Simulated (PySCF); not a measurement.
**Ions at one geometry of [Pb(CO3)]2+**

PySCF 2.14.0, RKS PBE0, Pb def2-SVP with ECP60, O def2-SVP, C def2-SVP; non-relativistic Hamiltonian with scalar-relativistic core potentials where named; density fitting; no spin-orbit coupling; singlets restricted, open shells unrestricted. The geometry is relaxed for charge +2, singlet, vacuum:

```xyz
5

Pb   -0.8717    0.0000   -1.0113
O     1.2640    0.0000    3.0139
O    -0.1797    0.0000    1.1546
C     0.1973    0.0000    2.3160
O    -0.2565    0.0000    3.5075
```

Energies count from the relaxed state; an electron taken off or put on is at rest in vacuum. Charges and spins are Mulliken's.

```tsv
state	energy (eV)	spin squared	charge on Pb1 (e)	spin on Pb1 (e)	dipole about the centre of mass (D)
charge +2, singlet, vacuum	0.00	0.00	1.74	0.00	0.39
charge +3, doublet, vacuum	22.21	0.77	1.86	0.00	13.08
```

Question: What does the state charge +1, doublet, vacuum give?

Answer: energy (eV) -12.21, spin squared 0.75, charge on Pb1 (e) 0.84, spin on Pb1 (e) 0.98, dipole about the centre of mass (D) 1.29.

With an electron taken off (doublet) the charges change, summed by element, by Pb +0.12 e, O +0.83 e, C +0.04 e. The vertical ionisation energy is 22.21 eV, against −ε(HOMO) = 19.26 eV of the relaxed state. The level lies 3.0 eV too high, as is usual for semilocal functionals and global hybrids, which keep a self-interaction error.

With an electron put on (doublet) the charges change, summed by element, by Pb -0.89 e, O -0.06 e, C -0.05 e. The vertical electron affinity is 12.21 eV, against −ε(LUMO) = 14.40 eV of the relaxed state.

Open shells may have lower solutions than those found.

On relaxing from the template, bonds within or between ligands changed, so the formula names the start rather than the bonding at the end.

Cost: 4 timed runs behind this (inputs of 5 atoms) took 1.1 to 21 s of wall time each, on 2 threads of Intel Xeon 6975P-C (Granite Rapids). The hosts were shared with other jobs.
